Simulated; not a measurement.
All-electron atom: Am+ in [Rn] 5f7 7s1. All-electron calculation, scalar-relativistic Kohn-Sham, SOGGA, spin-polarised, spherical densities, finite nucleus; open shells are filled with parallel spins first (spin-orbit coupling, left out, can overturn this in heavy ions); Fermi nuclear charge, rms radius 5.9048 fm. Program: a radial shooting solver on a logarithmic mesh with Libxc functionals.

X-ray form factor f0, the Fourier transform of the density (f0(0) = 94):

sin(theta)/lambda (1/angstrom)  f0 (electrons)
0.05                                    92.729
0.1                                     89.430
0.15                                    85.067
0.2                                     80.345
0.25                                    75.657
0.3                                     71.225
0.4                                     63.476
0.5                                     57.135
0.6                                     51.829
0.8                                     43.325
1                                       36.863
1.25                                    30.636
1.5                                     25.640
2                                       18.522

Timing: the run behind this needed 0.45 s on one thread (processor not recorded).
